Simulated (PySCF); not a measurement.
Computed with PBE0/pcSseg-1 in PySCF (dipole) on a GFN2-xTB geometry, gas phase. Rigid rotors, one computed conformer each.

Species:
1. `[CH2:1]=[CH:2][p:3]1[cH:4][cH:5][cH:6][c:7]1[CH:8]([CH3:9])[CH3:10]` with C1–C2–P3–C4 135°, C6–C7–C8–C9 26°
2. `[CH2:1]=[N:2][c:3]1[o:4][cH:5][cH:6][c:7]1[C:8]#[N:9]` with C1–N2–C3–O4 0°
3. `[CH3:1][C:2]#[C:3][Si:4]1([NH2:5])[CH2:6][CH:7]=[CH:8][CH2:9]1` with C3–Si4–N5–H 67° and -67°
4. `[O:1]=[C:2]=[C:3]([Cl:4])[CH2:5][Cl:6]` with C2–C3–C5–Cl6 91°

Rotational constants (MHz) and dipole components (D):

```json
{"set": "P", "A": "2414", "B": "1667", "C": "986.0", "μa": "4.49", "μb": "3.20", "μc": "0.01"}
{"set": "Q", "A": "2264", "B": "780.6", "C": "711.6", "μa": "2.12", "μb": "0.71", "μc": "0.00"}
{"set": "R", "A": "2819", "B": "1583", "C": "1114", "μa": "0.25", "μb": "0.32", "μc": "1.79"}
{"set": "S", "A": "1497", "B": "947.9", "C": "725.7", "μa": "0.32", "μb": "0.24", "μc": "1.00"}
```

Task: Which set belongs to which species?

Result: P = 2, Q = 3, R = 4, S = 1.

- 1 (set S): mass 152.1 u, 10 heavy atoms, longest extent 7.0 Å, C1, asymmetric top, Ia, Ib, Ic = 337.7, 533.1, 696.4 u·Å².
- 2 (set P): mass 120.0 u, 9 heavy atoms, longest extent 6.5 Å, Cs, asymmetric top, Ia, Ib, Ic = 209.4, 303.2, 512.6 u·Å².
- 3 (set Q): mass 137.1 u, 9 heavy atoms, longest extent 8.0 Å, near-prolate asymmetric top, Ia, Ib, Ic = 223.2, 647.4, 710.2 u·Å².
- 4 (set R): mass 123.9 u, 6 heavy atoms, longest extent 4.5 Å, C1, asymmetric top, Ia, Ib, Ic = 179.3, 319.2, 453.6 u·Å².

Point groups hold within 0.08 Å; constants that symmetry makes equal can differ a little in the computed geometry, and forbidden dipole components can keep a residue. No structure here is proved a minimum.

Run times: 4 timed runs behind this (PBE0/pcSseg-1 NMR shielding; inputs of 8 to 23 atoms) took 9.5 to 99 s of wall time each, on one thread of Intel Xeon Platinum 8488C or Intel Xeon at 2.7 GHz (where recorded). Some hosts were shared with other jobs, which can slow a run.
